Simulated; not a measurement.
C3H8BCl, singlet: at the start structure of a reaction step.

Input (in.yaml):

```yaml
crystal:
  periodic: [false, false, false]
  atoms:
    - {symbol: B, position_ang: [-0.381013, 0.654051, -0.165811]}
    - {symbol: C, position_ang: [0.441512, -0.639461, 0.125213]}
    - {symbol: C, position_ang: [-0.114151, -1.675926, 1.087534]}
    - {symbol: C, position_ang: [0.102289, 1.771998, -1.140404]}
    - {symbol: H, position_ang: [-0.628957, 1.915208, -1.943320]}
    - {symbol: Cl, position_ang: [-1.943863, 0.894451, 0.630474]}
    - {symbol: H, position_ang: [1.434570, -0.295403, 0.452754]}
    - {symbol: H, position_ang: [0.649343, -1.090383, -0.857237]}
    - {symbol: H, position_ang: [-1.077710, -2.058106, 0.743870]}
    - {symbol: H, position_ang: [-0.277008, -1.247802, 2.078888]}
    - {symbol: H, position_ang: [0.563010, -2.526019, 1.197347]}
    - {symbol: H, position_ang: [1.075184, 1.563683, -1.590153]}
    - {symbol: H, position_ang: [0.156894, 2.733707, -0.619258]}
basis:
  gaussian: {orbitals: def2-TZVPP}
hamiltonian: {xc: {name: B97M-V}}
```

Command:

```bash
dft run in.yaml --threads 8 --pin off --events-out ev --progress --plain --max-ram 19148MiB
```

What the program printed:

```
Functional definition: B97M-V
  name "B97M-V"
  cite "Mardirossian & Head-Gordon, J. Chem. Phys. 142, 074111 (2015) doi:10.1063/1.4907719"
  cite "Becke, J. Chem. Phys. 107, 8554 (1997) doi:10.1063/1.475007"
  cite "Vydrov & Van Voorhis, J. Chem. Phys. 133, 244103 (2010) doi:10.1063/1.3521275"
  # Of w^i u^j: cxij and so on, Table III.
  parameter cx00 = 1.000
  parameter cx01 = 1.308
  parameter cx02 = 1.901
  parameter cx10 = 0.416
  parameter cx11 = 3.070
  parameter css00 = 1.000
  parameter css02 = -1.855
  parameter css10 = -5.668
  parameter css32 = -20.497
  parameter css42 = -20.364
  parameter cos00 = 1.000
  parameter cos01 = 1.573
  parameter cos03 = -6.298
  parameter cos10 = 2.535
  parameter cos32 = -6.427
  parameter b = 6.0
  parameter c = 0.01
  gx(w, u) = cx00 + cx01*u + cx02*u^2 + (cx10 + cx11*u)*w
  gss(w, u) = css00 + css02*u^2 + css10*w + (css32*w^3 + css42*w^4)*u^2
  gos(w, u) = cos00 + cos01*u + cos03*u^3 + cos10*w + cos32*w^3*u^2
  exchange = spin_sum(e_x_unif_s*gx(b97_w, b97_u_x))
  correlation = spin_sum(e_c_pw_mod_same_spin*gss(b97_w, b97_u_same))
      + integral(e_c_pw_mod_opposite_spin*gos(b97_w_opposite, b97_u_opposite)) + vv10(b, c)
1475 factors; their error is unknown
mean field evaluation 1: about -16427.1775 eV, gradient 7.7e1 eV
mean field evaluation 2: about -16412.3035 eV, gradient 1.0e2 eV
mean field evaluation 4: about -16441.3077 eV, gradient 7.2e0 eV
mean field evaluation 8: about -16441.4362 eV, gradient 3.1e-1 eV
mean field evaluation 16: about -16441.3940 eV, gradient 5.3e-4 eV
mean field -16441.39400140 eV, -604.2100851742 hartree, gradient 3.0e-5 eV, S^2 0.000000; 0 other end points of the search recorded, 0 dependent functions left out
reference -16441.39406569 eV, -604.2100875368 hartree; 24, 24 occupied and 254, 254 virtual orbitals, 1475 factors
Total energy: -16441.39406569 eV, -604.2100875368 hartree
```

Hardware: 8 CPU threads of an AMD EPYC 9R45, shared host. Wall time 1.9 s; peak host memory 0.63 GiB.
